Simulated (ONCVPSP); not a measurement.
# Building the ONCV potential for aluminium (PBEsol, scalar-relativistic).

| Item | Value |
| --- | --- |
| Element | Al |
| Generator | ONCVPSP 4.0.1 |
| Type | optimised norm-conserving Vanderbilt (ONCV) |
| Functional | PBEsol |
| Relativity | scalar-relativistic |
| Frozen core | [Ne] |
| Valence charge | 3 |
| Reference configuration | 3s2 3p1 |
| Partial waves | 3s: rc 1.55 bohr, ncon 3, nbas 7, qcut 4.8 1/bohr, 2 projectors, debl 2.7 Ha; 3p: rc 2.25 bohr, ncon 4, nbas 8, qcut 4.1 1/bohr, 2 projectors, debl 3 Ha; d scattering state at 0.33 Ha: rc 2.00 bohr, ncon 5, nbas 9, qcut 4.9 1/bohr, 1 projector |
| Local potential | polynomial inside 1.20 bohr (lpopt 2, dvloc0 0 Ha) |
| Core correction | Teter function, fcfact 5.75, rcfact 1.15 |

Results:

* Cutoffs needed: 5.7 Ha and 8.9 Ha (the cutoffs (Ha) at which the residual kinetic energy of the hardest occupied pseudo-wave falls to 1 and 0.1 mHa per electron) The cutoffs count occupied waves only; projector 2 of the s channel, the hardest unoccupied one, needs 46 Ha at the loose tolerance.
* Ghost test: ghosts flagged at negative energy: s at -86.9 eV; no localised positive-energy state flagged; a true bound ghost makes a file unfit for plane-wave use
* Largest excitation error: -6.6 meV (all-electron minus pseudo) for 3s0 3p3, out of 4 test configurations
* rms error of d²Exc/dni dnj: 1.60 mHa without and 0.31 mHa with the model core

Generation and tests took about 3.8 s on one core of a shared server CPU.
